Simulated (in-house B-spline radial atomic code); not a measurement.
The outermost shell (largest non-relativistic mean radius) with and without relativity; Dirac values are averaged over j. Computed with a B-spline radial code for spherical atoms: non-relativistic Hartree-Fock and Dirac-Hartree-Fock, averages of the configuration (point nuclei without relativity, finite nuclei with it).

For ions that NIST doesn't list, the configuration is carried over from the isoelectronic series.

```tsv
ion	configuration	outermost shell	radius non-relativistic (bohr)	radius Dirac (bohr)	radius change (%)	level non-relativistic (eV)	level Dirac (eV)	spin-orbit splitting (eV)
Cr5+	[Ar] 3d1	3d	0.94795	0.9506	0.28021	-91.032	-90.655	0.12603
Fe5+	[Ar] 3d3	3d	0.86044	0.86291	0.28762	-98.705	-98.254	0.20575
Zn5+	[Ar] 3d7	3d	0.72844	0.73065	0.30277	-113.419	-112.79	0.47352
Nb5+	[Ar] 3d10 4s2 4p6	?	?	?	?	?	?	?
Sn5+	[Kr] 4d9	?	?	?	?	?	?	?
Hg5+	[Xe] 4f14 5d7	?	?	?	?	?	?	?
Pa5+	[Xe] 4f14 5d10 6s2 6p6	6p	1.7791	1.7119	-3.7821	-74.054	-76.552	10.594
Pu5+	[Rn] 5f3	6p	1.6906	1.6103	-4.7467	-78.212	-82.084	13.197
Fl5+	[Rn] 5f14 6d7 7s2	7s	2.3397	1.9001	-18.791	-55.345	-70.097	-
Og5+	[Rn] 5f14 6d10 7s2 7p1	7p	2.369	2.1829	-7.855	-53.132	-57.532	14.746
```

**Question.** Fill in the row of Nb5+.

**Answer.** outermost shell: 4p; radius non-relativistic (bohr): 1.2428; radius Dirac (bohr): 1.2342; radius change (%): -0.69621; level non-relativistic (eV): -101.952; level Dirac (eV): -102.44; spin-orbit splitting (eV): 2.4711.

**Question.** Fill in the row of Sn5+.

**Answer.** outermost shell: 4d; radius non-relativistic (bohr): 1.0286; radius Dirac (bohr): 1.0341; radius change (%): 0.53727; level non-relativistic (eV): -97.703; level Dirac (eV): -96.643; spin-orbit splitting (eV): 1.1997.

**Question.** Fill in the row of Hg5+.

**Answer.** outermost shell: 5d; radius non-relativistic (bohr): 1.2819; radius Dirac (bohr): 1.2939; radius change (%): 0.93594; level non-relativistic (eV): -82.467; level Dirac (eV): -80.611; spin-orbit splitting (eV): 2.3716.

Timing: 20 timed runs behind this took 0.04 to 2.1 s of wall time each (median 0.57 s), on one thread (processor not recorded).
